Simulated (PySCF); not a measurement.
PySCF input:

```python
from pyscf import gto, scf, dft

mol = gto.M(
    atom='''
    Si    0.01238304   -0.00415572    0.56251173
    F    -1.15955259   -0.87669892   -0.27278069
    F    -0.19063867    1.44031404   -0.27699259
    F     1.33092876   -0.55715066   -0.32524496
    ''',
    basis='def2-tzvpd',
    charge=-1,
    spin=0,
    verbose=4,
)

mf = dft.RKS(mol, xc='m062x').density_fit(auxbasis='def2-universal-jkfit')
mf.grids.level = 4
mf.conv_tol = 1e-9
mf.max_cycle = 100
mf.max_memory = 1500
mf.kernel()
if not mf.converged:
    mf = mf.newton()
    mf.kernel(mf.make_rdm1())
mf.analyze()
```

**Question.** Predict the final energy.

**Answer.** -589.28538 Eh (M06-2X/def2-TZVPD).
